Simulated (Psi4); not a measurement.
C4H10O, charge +1, doublet, geometry from GFN2-xTB (a state made from the parent by changing its charge; the spin is typed, not shown lowest). Base run: MP2/STO-3G run with Psi4.

Here is a job for Psi4.
```
memory 2 GB

molecule mol {
1 2
  C    -0.133637   -1.417541   -0.605264
  C    -0.065112   -0.064440    0.045862
  C    -0.372595    1.109740   -0.960778
  C     1.401686    0.332935    0.466772
  O    -0.860782    0.112973    1.131328
  H     0.529901   -1.478869   -1.463337
  H     0.141098   -2.207648    0.097301
  H    -1.148631   -1.642986   -0.940387
  H    -0.323475    2.076474   -0.466976
  H     0.315942    1.080076   -1.797742
  H    -1.399245    0.945577   -1.292093
  H     2.059641    0.316660   -0.394798
  H     1.703287   -0.412756    1.204140
  H     1.425604    1.310702    0.940297
  H    -1.399921   -0.655182    1.383422
}

set basis sto-3g
set reference uhf
set freeze_core true

energy('mp2')
print_variables()
```

The base run was repeated with changes; each row names its change, and settings that it needs were set with it.

```json
[
 {"change": "base", "basis functions": "35", "E (Eh)": "-229.27639", "MP2 correlation (Eh)": "-0.23894", "core-seconds (rough)": "4"},
 {"change": "basis = 3-21G", "basis functions": "65", "E (Eh)": "-231.01152", "MP2 correlation (Eh)": "-0.47344", "core-seconds (rough)": "5"},
 {"change": "basis = 6-31G", "basis functions": "65", "E (Eh)": "-232.19042", "MP2 correlation (Eh)": "-0.47631", "core-seconds (rough)": "5"},
 {"change": "basis = def2-SV(P)", "basis functions": "90", "E (Eh)": "-232.28530", "MP2 correlation (Eh)": "-0.68061", "core-seconds (rough)": "6"},
 {"change": "basis = 6-31+G*", "basis functions": "115", "E (Eh)": "-232.50888", "MP2 correlation (Eh)": "-0.69570", "core-seconds (rough)": "9"},
 {"change": "basis = def2-SVP", "basis functions": "120", "E (Eh)": "-232.39077", "MP2 correlation (Eh)": "-0.74682", "core-seconds (rough)": "9"},
 {"change": "basis = def2-SVPD", "basis functions": "183", "E (Eh)": "-232.43302", "MP2 correlation (Eh)": "-0.77720", "core-seconds (rough)": "10"},
 {"change": "basis = aug-pcseg-1", "basis functions": "205", "E (Eh)": "-232.54244", "MP2 correlation (Eh)": "-0.77334", "core-seconds (rough)": "20"},
 {"change": "basis = aug-cc-pVDZ", "basis functions": "205", "E (Eh)": "-232.62559", "MP2 correlation (Eh)": "-0.77852", "core-seconds (rough)": "20"},
 {"change": "basis = def2-TZVP", "basis functions": "215", "E (Eh)": "-232.79795", "MP2 correlation (Eh)": "-0.89160", "core-seconds (rough)": "20"},
 {"change": "basis = cc-pVTZ", "basis functions": "290", "E (Eh)": "-232.82445", "MP2 correlation (Eh)": "-0.92099", "core-seconds (rough)": "40"},
 {"change": "basis = pcseg-2", "basis functions": "290", "E (Eh)": "-232.80589", "MP2 correlation (Eh)": "-0.90834", "core-seconds (rough)": "30"},
 {"change": "basis = def2-TZVPP", "basis functions": "295", "E (Eh)": "-232.82881", "MP2 correlation (Eh)": "-0.91792", "core-seconds (rough)": "30"}
]
```

Totals compare only among sets that treat the same electrons; sets with core potentials leave the core out.

Open shells are given as the SCF converged; they aren't shown to be the lowest states, and a large step between rows can be another state.
